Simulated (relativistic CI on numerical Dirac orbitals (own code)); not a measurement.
# Electric-dipole transitions in Rf VI

These numbers are calculated, not measured: Dirac-Coulomb-Breit CI, KLI orbitals optimised for each configuration, model QED (radiative potential, 1s self-energy scaled to tabulated hydrogen-like ionisation energies), valence Slater integrals scaled by 0.85, P86 correlation energy added to each configuration (own radial code, finite nucleus).

CI space (outside the closed core [Xe] 4f14 5d10): 5f¹³6s²6p⁶, 5f¹⁴6s²6p⁵, 5f¹³6s²6p⁵6d, 5f¹²6s²6p⁶6d, 5f¹²6s²6p⁶7s, 5f¹²6s²6p⁶5g, 5f¹³6s²6p⁵6f, 5f¹²6s²6p⁶7p, 5f¹³6s²6p⁵7s, 5f¹²6s²6p⁶7d, 5f¹²6s²6p⁶8s, 5f¹²6s²6p⁶6f, 5f¹³6s6p⁶6d, 5f¹³6s²6p⁵7p, 5f¹²6s²6p⁶8p, 5f¹²6s²6p⁶7f, 5f¹²6s²6p⁶9s, 5f¹⁴6s6p⁶, 5f¹²6s²6p⁶9p, 5f¹³6s²6p⁵8p, 5f¹³6s6p⁶7s, 5f¹¹6s²6p⁶7s², 5f¹¹6s²6p⁵6d7s², 5f¹⁰6s²6p⁶6d7s², 5f¹⁰6s²6p⁶5g7s², 5f¹¹6s²6p⁵6f7s². Double excitations out of closed p, d and f shells are left out; levels of such configurations are missing from the list, as are those of other unlisted configurations, and high levels can miss mixing partners.

| λ vac (Å) | Lower | Upper | A (s⁻¹) | gf | Branching (%) |
| --- | --- | --- | --- | --- | --- |
| 297.03 | 5f¹³6s²6p⁶ ²F°7/2 [1] | 5f¹³6s²6p⁵7s ²G7/2 [236] | 2.65e+10 | 2.80e+00 | 94.5 |
| 301.62 | 5f¹³6s²6p⁶ ²F°7/2 [1] | 5f¹³6s²6p⁵7s ²F5/2 [230] | 3.70e+10 | 3.03e+00 | 94.8 |
| 302.34 | 5f¹³6s²6p⁶ ²F°5/2 [2] | 5f¹³6s²6p⁵6d ²F5/2 [257] | 1.58e+11 | 1.30e+01 | 99.8 |
| 302.85 | 5f¹³6s²6p⁶ ²F°7/2 [1] | 5f¹³6s²6p⁵7s ⁴D5/2 [228] | 1.03e+11 | 8.47e+00 | 97.6 |
| 303.49 | 5f¹³6s²6p⁶ ²F°7/2 [1] | 5f¹³6s²6p⁵6d ²F7/2 [227] | 1.30e+11 | 1.44e+01 | 98.9 |
| 304.02 | 5f¹³6s²6p⁶ ²F°5/2 [2] | 5f¹³6s²6p⁵6d ²D3/2 [254] | 1.52e+11 | 8.44e+00 | 99.8 |
| 305.24 | 5f¹³6s²6p⁶ ²F°5/2 [2] | 5f¹³6s²6p⁵6d ²G7/2 [252] | 1.43e+11 | 1.60e+01 | 99.5 |
| 305.45 | 5f¹³6s²6p⁶ ²F°7/2 [1] | 5f¹³6s²6p⁵6d ²G9/2 [225] | 1.43e+11 | 2.01e+01 | 100.0 |
| 422.72 | 5f¹²6s²6p⁶6d ⁴F9/2 [4] | 5f¹²6s²6p⁶6f ⁴F°9/2 [323] | 1.10e+10 | 2.95e+00 | 42.8 |
| 423.96 | 5f¹²6s²6p⁶6d ⁴F9/2 [4] | 5f¹²6s²6p⁶6f ⁴D°7/2 [322] | 2.33e+10 | 5.03e+00 | 88.0 |
| 430.22 | 5f¹²6s²6p⁶6d ²K15/2 [5] | 5f¹²6s²6p⁶6f ²K°15/2 [331] | 7.50e+09 | 3.33e+00 | 28.8 |
| 431.49 | 5f¹²6s²6p⁶6d ⁴G11/2 [7] | 5f¹²6s²6p⁶6f ⁴H°13/2 [334] | 9.60e+09 | 3.75e+00 | 37.1 |
| 432.58 | 5f¹²6s²6p⁶6d ⁴G11/2 [7] | 5f¹²6s²6p⁶6f ⁴G°11/2 [329] | 1.32e+10 | 4.46e+00 | 51.3 |
| 433.52 | 5f¹²6s²6p⁶6d ²K15/2 [5] | 5f¹²6s²6p⁶6f ²L°17/2 [324] | 2.49e+10 | 1.26e+01 | 93.7 |
| 434.74 | 5f¹²6s²6p⁶6d ²H9/2 [10] | 5f¹²6s²6p⁶6f ²H°11/2 [345] | 1.24e+10 | 4.21e+00 | 47.8 |
| 435.12 | 5f¹²6s²6p⁶6d ²H9/2 [10] | 5f¹²6s²6p⁶6f ⁴G°9/2 [341] | 1.11e+10 | 3.15e+00 | 42.3 |
| 435.31 | 5f¹²6s²6p⁶6d ⁴G11/2 [7] | 5f¹²6s²6p⁶6f ⁴F°9/2 [323] | 9.82e+09 | 2.79e+00 | 38.2 |
| 435.47 | 5f¹²6s²6p⁶6d ²I11/2 [11] | 5f¹²6s²6p⁶6f ²I°13/2 [353] | 8.24e+09 | 3.28e+00 | 32.4 |
| 436.58 | 5f¹²6s²6p⁶6d ²I11/2 [11] | 5f¹²6s²6p⁶6f ⁴H°13/2 [346] | 1.04e+10 | 4.18e+00 | 40.9 |
| 439.38 | 5f¹²6s²6p⁶6d ⁴I13/2 [9] | 5f¹²6s²6p⁶6f ⁴H°13/2 [334] | 1.15e+10 | 4.65e+00 | 44.4 |
| 439.88 | 5f¹²6s²6p⁶6d ⁴I13/2 [9] | 5f¹²6s²6p⁶6f ²K°15/2 [331] | 1.58e+10 | 7.35e+00 | 60.8 |
| 455.17 | 5f¹²6s²6p⁶6d ⁴K17/2 [12] | 5f¹²6s²6p⁶6f ⁴L°19/2 [326] | 2.55e+10 | 1.58e+01 | 100.0 |
| 459.58 | 5f¹²6s²6p⁶6d ⁴G11/2 [21] | 5f¹²6s²6p⁶6f ²I°13/2 [353] | 1.22e+10 | 5.42e+00 | 48.1 |
| 459.86 | 5f¹²6s²6p⁶6d ⁴H13/2 [17] | 5f¹²6s²6p⁶6f ⁴I°15/2 [339] | 1.30e+10 | 6.57e+00 | 52.1 |
| 463.36 | 5f¹²6s²6p⁶6d ⁴I15/2 [19] | 5f¹²6s²6p⁶6f ⁴K°17/2 [333] | 1.87e+10 | 1.08e+01 | 74.6 |
| 466.93 | 5f¹⁴6s²6p⁵ ²P°3/2 [3] | 5f¹³6s²6p⁵6d ²P3/2 [203] | 1.43e+10 | 1.87e+00 | 99.9 |
| 468.91 | 5f¹²6s²6p⁶6d ⁴H13/2 [27] | 5f¹²6s²6p⁶6f ⁴I°15/2 [358] | 1.39e+10 | 7.31e+00 | 56.1 |
| 726.70 | 5f¹²6s²6p⁶6d ⁴K17/2 [12] | 5f¹²6s²6p⁶7p ⁴I°15/2 [231] | 3.85e+09 | 4.87e+00 | 38.9 |
| 842.05 | 5f¹²6s²6p⁶6d ⁴F9/2 [4] | 5f¹²6s²6p⁶7p ⁴G°11/2 [187] | 1.84e+09 | 2.35e+00 | 33.2 |
| 879.71 | 5f¹²6s²6p⁶6d ²K15/2 [5] | 5f¹²6s²6p⁶7p ²I°13/2 [188] | 2.54e+09 | 4.12e+00 | 46.4 |

Terms are leading LS components. Brackets give the number of a level in order of energy, since labels repeat. The list gives strong lines, with weight on those to low levels, without lines whose two gauges differ by over a factor of 2.5, among the lowest 400 of 9114 levels, so that lines to higher ones, which can be the strongest, are missing. Levels whose partners in the same complex of configurations lie outside the list can be far off, and so can their lines. Rates are taken at the computed energies, electric ones in the length gauge.

At this charge configurations can still be misplaced by up to about 7 % of their energy. Levels and lines within the n = 5 or 6 shells can be off by up to 10 % or somewhat more, and those that change n by about 2 %, since core polarisation is missing. Levels that differ in their count of f electrons can be misplaced by several ten thousand cm⁻¹, since the correlation energy of f electrons is missing or only estimated; rates across such gaps can be off by orders of magnitude.

LS names give the leading component of a level, which can be under half, so a name can repeat, a term be missing and a line seem to break the LS rules.

The run behind this took 29 s of wall time on one thread of Arm Neoverse N1. The host was shared with other jobs.
